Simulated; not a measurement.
One start relaxed at several levels (unnamed code in def2-TZVP with def2 ECPs; correlated levels with the program's default frozen cores; the program runs unrestricted): [CdI]+, multiplicity 3.

```xyz
2

Cd    -0.8314    -0.6737    -0.7330
I      0.8314     0.6737     0.7330
```
Charge +1, spin multiplicity 3.

MP2 started from a stationary point reached with r2SCANh/def2-TZVP with def2 ECPs; CCSD(T) started from a stationary point reached with r2SCANh/def2-TZVP with def2 ECPs. Bonds are judged by distance (1.2 times the sum of covalent radii, 1.32 for bridging hydrogen, 1.5 where pieces are held stiffly; atoms across a flat four-ring of two O, N, S or halogen bridges, and doubly bridged s-block atoms, are not joined).

The multiplicity alone is fixed; the levels may sit in different spatial states.

| level | first stationary point | lowering from it (kcal/mol) | final structure | point group | Cd–I bonds (Å) | lowest mode (cm⁻¹) | rough cost (core-s, shared machine) |
|---|---|---|---|---|---|---|---|
| r2SCANh | minimum | 0.0 | same bonds | C∞v | 2.991 | 111 | 100 |
| CAM-B3LYP | minimum | 0.0 | same bonds | C∞v | 3.015 | 109 | 80 |
| MP2 | minimum | 0.0 | same bonds | C∞v | 2.995 | 110 | 100 (from a pre-relaxed start) |
| CCSD(T) | minimum | 0.0 | same bonds | C∞v | 3.019 | 110 | 8000 (from a pre-relaxed start) |

Spin–orbit coupling is left out, which matters for heavy atoms.
r2SCANh: At this level the state lies 20.6 kcal/mol above the end found at multiplicity 1.
r2SCANh, CAM-B3LYP: At the end point <S²> = 2.01.
CAM-B3LYP: At this level the state lies 19.5 kcal/mol above the end found at multiplicity 1.
MP2: At this level the state lies 25.2 kcal/mol above the end found at multiplicity 1.
MP2, CCSD(T): At the end point <S²> of the reference = 2.01.
CCSD(T): At this level the state lies 23.5 kcal/mol above the end found at multiplicity 1.
CCSD(T): Frozen orbitals beyond the core potentials: 4.
